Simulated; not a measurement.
Results of a calculation; reference values are marked as such.
Rn+, 85 electrons, occupied as [Hg] 6p5. Code: a radial shooting solver on a logarithmic mesh with Libxc functionals. Model: Dirac Kohn-Sham, PBE, spin-unpolarised, spherical densities, finite nucleus; open shells fill j = l - 1/2 first; Fermi nuclear charge, rms radius 5.6915 fm.

Normalised radial functions P(r) = r R(r) (large component), r in bohr:

r	5p3/2
0.002278	0.0098
0.002652	0.0129
0.003087	0.0169
0.003565	0.0217
0.00415	0.0282
0.004832	0.0365
0.005625	0.0470
0.006548	0.0602
0.007623	0.0766
0.008874	0.0966
0.01033	0.1206
0.01193	0.1473
0.01389	0.1795
0.01617	0.2151
0.01882	0.2527
0.02192	0.2898
0.02551	0.3223
0.0297	0.3448
0.03458	0.3504
0.03993	0.3330
0.04649	0.2834
0.05412	0.1966
0.063	0.0722
0.07335	-0.0816
0.08539	-0.2461
0.0994	-0.3912
0.1157	-0.4786
0.1336	-0.4743
0.1556	-0.3549
0.1811	-0.1213
0.2109	0.1842
0.2455	0.4830
0.2858	0.6784
0.3327	0.6876
0.3873	0.4763
0.4473	0.1030
0.5207	-0.3833
0.6062	-0.8407
0.7057	-1.1558
0.8215	-1.2650
0.9564	-1.1732
1.113	-0.9438
1.296	-0.6644
1.497	-0.4217
1.743	-0.2284
2.029	-0.1069
2.362	-0.0426
2.75	-0.0141
3.201	-0.0038
3.726	-0.0008
4.338	-0.0001
5.01	0.0000
5.832	0.0000
6.79	0.0000
7.904	0.0000

5p3/2: eigenvalue -128.01 eV, 3 radial nodes at r = 0.0679, 0.193, 0.463 bohr, <r> = 0.896 bohr, 90 % of the charge inside 1.28 bohr.

Cost: the calculation behind this took 0.22 s of wall time on one thread of Arm Neoverse N1. The host was shared, so the time is rough.
